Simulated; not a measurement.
Neutral berkelium, 97 electrons, occupied as [Rn] 5f9 7s2 (the NIST ground configuration). All-electron calculation, scalar-relativistic Kohn-Sham, PBE, spin-polarised, spherical densities, point nucleus; open shells are filled with parallel spins first (spin-orbit coupling, left out, can overturn this in heavy ions). Program: a radial shooting solver on a logarithmic mesh with Libxc functionals.

Unscreened Slater integrals over Kohn-Sham orbitals (eV). They are taken over the spin-up orbitals.

integral,value
"F0(7s,7s)",6.2499
"F0(7s,5f)",7.9845
"G3(7s,5f)",0.43170
"F0(7s,6p)",7.7872
"G1(7s,6p)",0.71882
"F0(5f,5f)",20.410
"F2(5f,5f)",9.9500
"F4(5f,5f)",6.4415
"F6(5f,5f)",4.7106
"F0(5f,6p)",16.414
"F2(5f,6p)",7.2355
"G2(5f,6p)",4.8896
"G4(5f,6p)",3.5642
"F0(6p,6p)",14.637
"F2(6p,6p)",7.9623

Derived for the open shells (J is the average intra-shell exchange parameter used in DFT+U). 5f: F4/F2 = 0.647, F6/F2 = 0.473, J = (286 F2 + 195 F4 + 250 F6)/6435 = 0.8204 eV.

The calculation behind this took 0.72 s of wall time on one thread of Intel Xeon Platinum 8259CL. The host was shared with other jobs.
